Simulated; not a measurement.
Consider the redistribution: `C[SiH](C)[AlH][NH2]` + `BC([SiH3])Cl` → `B[SiH](C)C` + `[NH2][AlH][CH]([SiH3])Cl`.

Calculated with an electronic-structure code (gas phase, PBE0-D4/def2-TZVP geometries, no zero-point term in ΔE). CBS: MP2 limit from def2 TZ/QZ plus the TZ coupled-cluster correction, frozen cores. Functionals use def2-TZVPP. One conformer a species, not always the lowest.

`C[SiH](C)[AlH][NH2]`:

Cartesian coordinates in Å:
```
C -0.919 -1.141 1.125
Si 0.025 0.445 0.737
C 1.802 0.288 1.349
Al -0.098 1.004 -1.654
N -1.116 -0.013 -2.690
H -1.970 -1.056 0.840
H -0.493 -1.992 0.587
H -0.879 -1.366 2.195
H -0.616 1.552 1.518
H 2.365 1.208 1.171
H 2.323 -0.526 0.839
H 1.824 0.082 2.422
H 0.655 2.199 -2.388
H -1.251 0.121 -3.680
H -1.651 -0.805 -2.372
```

`BC([SiH3])Cl`:

```xyz
10

B    -1.138    1.023   -0.125
C    -0.645   -0.363    0.290
Si    1.243   -0.363   -0.030
Cl   -1.302   -1.765   -0.609
H    -1.686    1.210   -1.167
H    -0.878    1.941    0.599
H    -0.738   -0.570    1.360
H     1.747   -1.715    0.302
H     1.893    0.654    0.836
H     1.504   -0.052   -1.456
```

`B[SiH](C)C`:

```xyz
13

B     1.474   -0.049    1.428
Si    0.011   -0.411    0.099
C    -1.616    0.428    0.520
C     0.499   -0.045   -1.678
H     2.631   -0.130    1.128
H     1.236    0.190    2.578
H    -0.174   -1.896    0.241
H    -1.525    1.515    0.450
H    -2.409    0.115   -0.165
H    -1.929    0.183    1.537
H     1.422   -0.565   -1.943
H     0.664    1.026   -1.824
H    -0.283   -0.361   -2.373
```

`[NH2][AlH][CH]([SiH3])Cl`:

Z-matrix (Å, degrees):
```
C
Al 1 1.970
Cl 1 1.807 2 109.4
Si 1 1.875 2 114.9 3 121.3
H 1 1.095 2 109.7 3 -116.5
N 2 1.758 1 118.1 3 -10.0
H 2 1.582 1 121.2 3 171.0
H 4 1.485 1 111.6 2 -178.4
H 4 1.486 1 109.4 2 -57.3
H 4 1.490 1 108.4 2 61.1
H 6 1.008 2 123.6 1 2.3
H 6 1.006 2 125.5 1 -178.6
```

```tsv
species	PBE-D4 energy (Eh)
`C[SiH](C)[AlH][NH2]`	-668.56023
`BC([SiH3])Cl`	-815.83347
`B[SiH](C)C`	-395.67840
`[NH2][AlH][CH]([SiH3])Cl`	-1088.69955
```

Work out ΔE.

ΔE = (-395.67840) + (-1088.69955) − (-668.56023) − (-815.83347) = 0.01575 Eh = +41.4 kJ/mol. CCSD(T)/CBS gives +29.9 kJ/mol.

Largest T1 diagnostic among the species: 0.011.

From PBE to PBE0 (25 % exact exchange), in def2-TZVPP and without D4, ΔE moves by −3.2 kJ/mol. In def2-TZVPP, CCSD(T) changes the Hartree–Fock value by +5.9 kJ/mol (the triples alone add +1.5 kJ/mol) and MP2 changes it by +5.7 kJ/mol.

Wall-clock times of runs on species here (10 to 15 atoms): PBE-D4/def2-TZVPP single point (4 runs), 1.7 to 5 s each on 2 to 4 threads; PBE0-D4/def2-TZVPP single point (4 runs), 1.8 to 7.5 s each on 2 to 4 threads; PBE0-D4/def2-TZVP relaxation (4 runs), 12 to 69 s each on 2 to 4 threads; CCSD(T)/def2-TZVPP single point (4 runs), 44 s to 21 min each on 2 to 4 threads; PBE0-D4/def2-TZVP vibrational analysis, 4.4 min on 2 threads. They ran on various Arm Neoverse and Intel Xeon processors. The hosts were shared, and the program was a development build.
